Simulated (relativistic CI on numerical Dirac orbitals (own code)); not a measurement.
One change at a time: No V

Base calculation: Dirac-Coulomb-Breit CI, orbitals from a KLI potential per configuration, QED by a radiative potential, valence Slater integrals scaled by 0.85, P86 correlation energy added to each configuration.

Configuration list (outside the closed core [Xe] 4f14 5d10): 5f12 6s2 6p6, 5f11 6s2 6p6 6d, 5f11 6s2 6p6 7s, 5f13 6s2 6p5, 5f12 6s2 6p5 6d, 5f11 6s2 6p6 5g, 5f11 6s2 6p6 7p, 5f12 6s2 6p5 7s, 5f11 6s2 6p6 8s, 5f11 6s2 6p6 7d, 5f11 6s2 6p6 6f, 5f11 6s2 6p6 9s, 5f11 6s2 6p6 8d, 5f11 6s2 6p6 6g, 5f11 6s2 6p6 9d, 5f13 6s 6p6, 5f12 6s2 6p5 8s, 5f12 6s2 6p5 7d, 5f12 6s2 6p5 9s, 5f14 6p6, 5f14 6p5 6d. Double excitations out of closed p, d and f shells are left out; levels of such configurations are missing from the list, as are those of other unlisted configurations, and high levels can miss mixing partners.

The lowest level and the first level of each name with at least 55 % of one term (blank where a level has no safe partner in the second run):

| Level | Base (cm⁻¹) | Shift (cm⁻¹) |
| --- | --- | --- |
| 5f12 6s2 6p6 3H_6 | 0.0 | 0.0 |
| 5f12 6s2 6p6 3F_4 | 3485.1 |  |
| 5f12 6s2 6p6 3H_5 | 17324.8 | -17324.8 |
| 5f12 6s2 6p6 3F_3 | 22282.7 | -17375.5 |
| 5f12 6s2 6p6 3P_0 | 34101.6 | -8196.1 |
| 5f12 6s2 6p6 3H_4 | 37948.0 |  |
| 5f12 6s2 6p6 1I_6 | 38293.6 | -13955.7 |
| 5f12 6s2 6p6 3P_1 | 41472.8 | -15567.3 |
| 5f12 6s2 6p6 1S_0 | 80560.3 | -20498.6 |
| 5f11 6s2 6p6 6d 5G°_6 | 115188.1 |  |
| 5f11 6s2 6p6 6d 5H°_7 | 117287.4 | +82499.6 |
| 5f11 6s2 6p6 6d 5L°_10 | 126973.5 | +79859.6 |
| 5f13 6s2 6p5 3F_4 | 128176.1 | -98595.1 |
| 5f13 6s2 6p5 3G_5 | 128800.6 | -94295.8 |
| 5f11 6s2 6p6 6d 5K°_9 | 129175.0 |  |

At this charge configurations can still be misplaced by up to about 7 % of their energy. Levels and lines within the n = 5 or 6 shells can be off by up to 10 % or somewhat more, and those that change n by about 2 %, since core polarisation is missing. Levels that differ in their count of f electrons can be misplaced by several ten thousand cm⁻¹, since the correlation energy of f electrons is missing or only estimated; rates across such gaps can be off by orders of magnitude.

Problem. One thing was changed in a second run, which moved the levels as shown. Which?
A. configuration mixing switched off
B. non-relativistic limit
C. Breit term removed
D. no correlation estimate
E. valence Slater integrals scaled by 0.75
F. QED terms removed

Solution. B. Non-relativistic limit. Without relativity the fine structure collapses and s electrons lose their extra binding.

LS names give the leading component of a level, which can be under half, so a name can repeat, a term be missing and a line seem to break the LS rules.

Time and hardware: of two timed runs behind this, the shorter needed 5.3 s of wall time and the longer 8.2 s, on one thread of Arm Neoverse V1. The hosts were shared with other jobs, which can slow a run.
